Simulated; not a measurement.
Species: Db1.5+. Configuration: [Rn] 5f14 6d(up 1, down 1) 7s(up 0.75, down 0.75) (fractional occupations, a model configuration). Method: scalar-relativistic Kohn-Sham, r2SCAN, spin-polarised, spherical densities, finite nucleus; meta-GGA in the generalised Kohn-Sham scheme; Fermi nuclear charge, rms radius 5.96 fm (estimated from 0.836 A^(1/3) + 0.57 fm); computed with a radial shooting solver on a logarithmic mesh with Libxc functionals.

X-ray form factor f0, the Fourier transform of the density (f0(0) = 103.5):

sin(theta)/lambda (1/angstrom)  f0 (electrons)
0.05                                   102.325
0.1                                     99.176
0.15                                    94.860
0.2                                     90.077
0.25                                    85.219
0.3                                     80.469
0.4                                     71.663
0.5                                     64.093
0.6                                     57.793
0.8                                     48.203
1                                       41.324
1.25                                    34.983
1.5                                     30.002
2                                       22.151

Cost: the calculation behind this took 0.34 s of wall time on one thread (processor not recorded).
